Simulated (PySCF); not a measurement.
## Frontier levels across methods

Compound: C4H10O3S.
Structure used (PBE0-D3(BJ)/def2-SVP), in Å, numbered top down from 1:
```xyz
18
C4H10O3S angstrom
C     -0.0287    0.4873    1.2056
C     -0.2842    0.1648   -0.2602
C     -1.6274   -0.5353   -0.4589
C     -0.1480    1.3882   -1.1574
S      0.9589   -1.0568   -0.7914
O      0.9965   -2.1606    0.1599
O      0.8087   -1.2901   -2.2125
O      2.3531   -0.2315   -0.5859
H     -0.7951    1.1949    1.5565
H     -0.0806   -0.4187    1.8255
H      0.9552    0.9583    1.3443
H     -2.4347    0.1472   -0.1534
H     -1.7784   -0.8058   -1.5134
H     -1.6932   -1.4480    0.1507
H     -0.9182    2.1234   -0.8786
H      0.8389    1.8587   -1.0440
H     -0.2867    1.1184   -2.2135
H      2.8186   -0.6640    0.1463
```

Basis pcSseg-1 throughout (PySCF), one geometry. Geometry: PBE0-D3(BJ)/def2-SVP, one conformer, isolated molecule.

Task: How do the orbital energies, the gap and the dipole change with the method?

Result: 
| method | kind | HOMO (eV) | LUMO (eV) | gap (eV) | μ (D) | SCF cycles |
| --- | --- | --- | --- | --- | --- | --- |
| BLYP | GGA | -7.06 | -0.31 | 6.75 | 3.76 | 16 |
| PBE | GGA | -7.20 | -0.31 | 6.89 | 3.74 | 17 |
| KT3 | GGA | -7.30 | -0.45 | 6.85 | 3.72 | 17 |
| BP86 | GGA | -7.33 | -0.31 | 7.01 | 3.80 | 16 |
| B3LYP | global hybrid | -8.51 | 0.29 | 8.80 | 3.99 | 15 |
| PBE0 | global hybrid | -8.77 | 0.65 | 9.42 | 4.02 | 14 |
| BHandHLYP | global hybrid | -10.18 | 1.41 | 11.59 | 4.27 | 14 |
| HF | Hartree–Fock | -12.34 | 3.72 | 16.06 | 4.61 | 11 |

The HOMO spans 5.28 eV, from BLYP down to HF, and the gap runs from 6.75 eV (BLYP) to 16.06 eV (HF). Over the methods BLYP (0 %), PBE (0 %), KT3 (0 %), BP86 (0 %), B3LYP (20 %), PBE0 (25 %), BHandHLYP (50 %), HF (100 %), a straight line through the gap against the share of exact exchange rises by 0.92 eV for each 10 % (correlation coefficient 0.999). The dipole ranges from 3.72 D (KT3) to 4.61 D (HF). This basis has no diffuse functions.

The vertical ΔSCF ionisation energy at CAM-B3LYP/def2-SVPD is 11.07 eV; −ε(HOMO) comes closest to it with BHandHLYP (10.18 eV).

Time and hardware: 9 timed runs behind this (inputs of 18 atoms) took 15 s to 7 min of wall time each (median 38 s), on one thread (processor not recorded). Of these: HF/pcSseg-1 NMR shielding, 15 s; BHandHLYP/pcSseg-1 NMR shielding, 24 s; B3LYP/pcSseg-1 NMR shielding, 28 s; BP86/pcSseg-1 NMR shielding, 39 s; KT3/pcSseg-1 NMR shielding, 40 s; TDDFT CAM-B3LYP/def2-SVPD, 7 min. Each time covers all that its run computed.
